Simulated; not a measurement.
methylenecyclopropane (C$_{4}$H$_{6}$), singlet, at a GFN2-xTB geometry. Base run: HF/6-31G.

Here is a job for the program.
Input:
```yaml
crystal:
  periodic: [false, false, false]
  atoms:
    - {symbol: C, position_ang: [-0.00129317, -0.00275161, 0.32081465]}
    - {symbol: C, position_ang: [0.00476049, -0.75084329, -0.93743343]}
    - {symbol: C, position_ang: [0.00274446, 0.76681235, -0.92442470]}
    - {symbol: C, position_ang: [-0.00656195, -0.01396254, 1.62791476]}
    - {symbol: H, position_ang: [-0.89706014, -1.26329903, -1.24208508]}
    - {symbol: H, position_ang: [0.91033734, -1.26096073, -1.23477960]}
    - {symbol: H, position_ang: [0.90695617, 1.28435584, -1.21296218]}
    - {symbol: H, position_ang: [-0.90044131, 1.28201754, -1.22026766]}
    - {symbol: H, position_ang: [-0.00762667, -0.93636207, 2.18656861]}
    - {symbol: H, position_ang: [-0.01006437, 0.89871900, 2.20229818]}
basis:
  gaussian:
    orbitals: 6-31G
hamiltonian:
  xc: hf
```

Variants of this job, named by their change:

```csv
change,E (Eh)
base,-154.82374
functional = blyp; dispersion = d3bjatm,-155.84601
functional = b3lyp,-155.92163
functional = BHLYP,-155.80834
functional = wB97X,-155.87628
functional = b3lyp5,-155.81184
functional = lc_wpbe,-155.81562
functional = PBE0-DH,-155.68281
functional = PBE-QIDH,-155.57670
functional = SVWN5,-154.44474
functional = blyp; dispersion = d4,-155.84618
functional = hse06,-155.71730
functional = revpbe,-155.88077
```

Absolute energies of different levels of theory aren't comparable as measures of quality.
